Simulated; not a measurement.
Isolated molecules relaxed with PBE0-D4/def2-TZVP; ΔE leaves out vibrations. CCSD(T)/CBS adds triple-zeta CCSD(T) − MP2 to the extrapolated MP2 energy (def2 sets, frozen cores). DFT in def2-TZVPP. Each species was taken in one conformer, which may not be the lowest.

`O[SiH2][SiH](O)[SiH3]` + `C[O][Al]([CH3])[OH]` → `[CH3][Al]([OH])[SiH3]` + `CO[SiH](O)[SiH2]O`  (redistribution)

```
        level  ΔE (kcal/mol)
      ωB97X-V            5.8
       r2SCAN            6.7
HF/def2-QZVPP            4.2
 HF/CBS(def2)            4.2
```

Task: What does CCSD(T)/CBS give? (An estimate is asked.)

Result: the program gave: +5.9 kcal/mol. The listed levels differ from it by -0.1, 0.8, -1.7, -1.7 kcal/mol.

Largest T1 diagnostic among the species: 0.013.

In def2-TZVPP, CCSD(T) changes the Hartree–Fock value by +1.3 kcal/mol (the triples alone add +0.1 kcal/mol) and MP2 changes it by +2.0 kcal/mol.

CCSD(T)/CBS has its own doubt, a few kJ/mol and more with outer-core shells, so smaller differences from it don't rank the levels.

Wall-clock times of runs on species here: CCSD(T)/def2-TZVPP single point (4 runs), 4.9 s to 5.7 min each. They ran on 2 to 4 threads of various AMD EPYC, Arm Neoverse and Intel Xeon processors, plus one NVIDIA H100 GPU for one of the runs. Shared hosts and GPUs; development build.
